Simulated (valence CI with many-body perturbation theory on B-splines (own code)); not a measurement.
## Forbidden lines of Hs⁹²⁺

Method: valence CI with perturbative core correlation (CI+MBPT): six valence electrons over a frozen Dirac-Fock core [Ne], a basis of 9 s, 9 p, 8 d, 6 f, 3 g, 1 h functions for each j, with the one-electron correlation potential Σ1, the two-electron term Σ2, the three-electron term Σ3, Breit, model QED; selected CI, second order for the rest, scaled by the run's own slope (own B-spline code, finite nucleus).

No measured spectrum was set against this ion. As an estimate, large intervals hold to a few tenths of a per cent, small ones and those within an open d or f shell to about a per cent. Among the levels kept, up to 1500 cm⁻¹ of a level comes from second order outside the variational space, and about a tenth of that is noise between levels of different J, which matters for small intervals.

Lines 1 to 34 of 34 in falling wavelength, among levels below 238.67 Ry, chosen from the decays that carry over 1 % of a level's rate. Wavelengths and rates use the calculated energies. Electric multipoles are in the length gauge with retardation, E1 and E2 with the static RPA response of the core. M1 uses the relativistic operator with retardation. Weak lines are less certain than strong ones. Lines between different terms over intervals too small for the method are left out, as are lines whose strength nearly cancels. The highest levels of a list are the least certain.

Levels are named by their leading jj configuration (3d3/2^4 stands for four electrons in 3d with j = 3/2), which in mixed levels can hold well under half, so a name can repeat and another be missing. Letters in brackets count levels of one name in rising energy.

```csv
λ vac (Å),Upper,Lower,Type,A (s⁻¹),Branch %
15710,(3s^2 3p1/2^2 3p3/2 3d3/2) J=0,(3s^2 3p1/2^2 3p3/2 3d3/2) J=1,M1,7.88e+00,91.5
774.8,(3s^2 3p1/2^2 3p3/2 3d3/2) J=0,(3s^2 3p1/2^2 3p3/2 3d3/2) J=2,E2,6.08e-01,7.1
379.1,(3s^2 3p1/2^2 3p3/2^2) J=0,(3s^2 3p1/2^2 3p3/2^2) J=2,E2,3.03e+01,100.0
30.79,(3s^2 3p1/2^2 3p3/2 3d3/2) J=0,(3s^2 3p1/2^2 3p3/2^2) J=2,M2,1.19e-01,1.4
27.73,(3s^2 3p1/2^2 3p3/2 3d5/2) J=4,(3s^2 3p1/2^2 3p3/2 3d3/2) J=3,M1,5.04e+08,99.7
5.309,(3s^2 3p1/2 3p3/2^2 3d5/2) J=4 [a],(3s^2 3p1/2^2 3p3/2 3d5/2) J=3,M1,3.36e+10,29.7
5.309,(3s^2 3p1/2 3p3/2^2 3d5/2) J=4 [a],(3s^2 3p1/2^2 3p3/2 3d5/2) J=3,E2,1.23e+09,1.1
5.307,(3s^2 3p1/2 3p3/2^2 3d5/2) J=3,(3s^2 3p1/2^2 3p3/2 3d5/2) J=3,M1,1.36e+10,10.9
5.268,(3s^2 3p1/2 3p3/2^2 3d5/2) J=4 [b],(3s^2 3p1/2^2 3p3/2 3d5/2) J=3,M1,7.58e+09,10.5
5.268,(3s^2 3p1/2 3p3/2^2 3d5/2) J=4 [b],(3s^2 3p1/2^2 3p3/2 3d5/2) J=3,E2,1.12e+09,1.6
5.247,(3s^2 3p1/2 3p3/2^2 3d5/2) J=3,(3s^2 3p1/2^2 3p3/2 3d5/2) J=2,M1,5.39e+10,43.0
5.234,(3s^2 3p1/2 3p3/2^2 3d3/2) J=2 [a],(3s^2 3p1/2^2 3p3/2 3d3/2) J=1,M1,1.71e+10,3.9
5.232,(3s^2 3p1/2 3p3/2^3) J=1,(3s^2 3p1/2^2 3p3/2^2) J=0,M1,3.61e+10,22.6
5.232,(3s^2 3p1/2 3p3/2^2 3d3/2) J=2 [a],(3s^2 3p1/2^2 3p3/2 3d3/2) J=3,M1,1.46e+10,3.3
5.229,(3s^2 3p1/2 3p3/2^2 3d3/2) J=0,(3s^2 3p1/2^2 3p3/2 3d3/2) J=1,M1,1.09e+11,68.9
5.214,(3s^2 3p1/2 3p3/2^2 3d5/2) J=4 [a],(3s^2 3p1/2^2 3p3/2 3d5/2) J=4,M1,7.35e+10,64.9
5.214,(3s^2 3p1/2 3p3/2^2 3d5/2) J=4 [a],(3s^2 3p1/2^2 3p3/2 3d5/2) J=4,E2,2.94e+09,2.6
5.212,(3s^2 3p1/2 3p3/2^2 3d5/2) J=3,(3s^2 3p1/2^2 3p3/2 3d5/2) J=4,M1,2.55e+10,20.4
5.212,(3s^2 3p1/2 3p3/2^2 3d5/2) J=3,(3s^2 3p1/2^2 3p3/2 3d5/2) J=4,E2,4.45e+09,3.6
5.208,(3s^2 3p1/2 3p3/2^2 3d3/2) J=3 [a],(3s^2 3p1/2^2 3p3/2 3d3/2) J=3,M1,6.50e+10,4.2
5.208,(3s^2 3p1/2 3p3/2^2 3d5/2) J=4 [b],(3s^2 3p1/2^2 3p3/2 3d5/2) J=2,E2,6.61e+09,9.2
5.204,(3s^2 3p1/2 3p3/2^3) J=2,(3s^2 3p1/2^2 3p3/2^2) J=0,E2,4.05e+09,2.6
5.201,(3s^2 3p1/2 3p3/2^2 3d3/2) J=2 [a],(3s^2 3p1/2^2 3p3/2 3d3/2) J=2,M1,5.64e+10,12.9
5.195,(3s^2 3p1/2 3p3/2^2 3d3/2) J=0,(3s^2 3p1/2^2 3p3/2 3d3/2) J=2,E2,4.13e+09,2.6
5.190,(3s^2 3p1/2 3p3/2^2 3d3/2) J=4,(3s^2 3p1/2^2 3p3/2 3d3/2) J=3,M1,1.82e+10,51.9
5.190,(3s^2 3p1/2 3p3/2^2 3d3/2) J=4,(3s^2 3p1/2^2 3p3/2 3d3/2) J=3,E2,1.04e+10,29.6
5.174,(3s^2 3p1/2 3p3/2^2 3d5/2) J=4 [b],(3s^2 3p1/2^2 3p3/2 3d5/2) J=4,M1,1.35e+10,18.7
5.174,(3s^2 3p1/2 3p3/2^2 3d5/2) J=4 [b],(3s^2 3p1/2^2 3p3/2 3d5/2) J=4,E2,6.07e+09,8.4
5.161,(3s^2 3p1/2 3p3/2^3) J=1,(3s^2 3p1/2^2 3p3/2^2) J=2,M1,9.33e+10,58.4
5.161,(3s^2 3p1/2 3p3/2^3) J=1,(3s^2 3p1/2^2 3p3/2^2) J=2,E2,1.05e+10,6.6
5.159,(3s^2 3p1/2 3p3/2^2 3d3/2) J=4,(3s^2 3p1/2^2 3p3/2 3d3/2) J=2,E2,4.51e+09,12.9
5.134,(3s^2 3p1/2 3p3/2^3) J=2,(3s^2 3p1/2^2 3p3/2^2) J=2,M1,5.61e+10,35.3
5.134,(3s^2 3p1/2 3p3/2^3) J=2,(3s^2 3p1/2^2 3p3/2^2) J=2,E2,1.49e+10,9.4
5.133,(3s^2 3p1/2 3p3/2^2 3d3/2) J=2 [b],(3s^2 3p1/2^2 3p3/2 3d3/2) J=3,M1,5.48e+10,1.0
```

Time and hardware: the calculation behind this took 7.2 min of wall time on one thread of Intel Xeon at 2.3 GHz. The host was shared, so the time is rough.
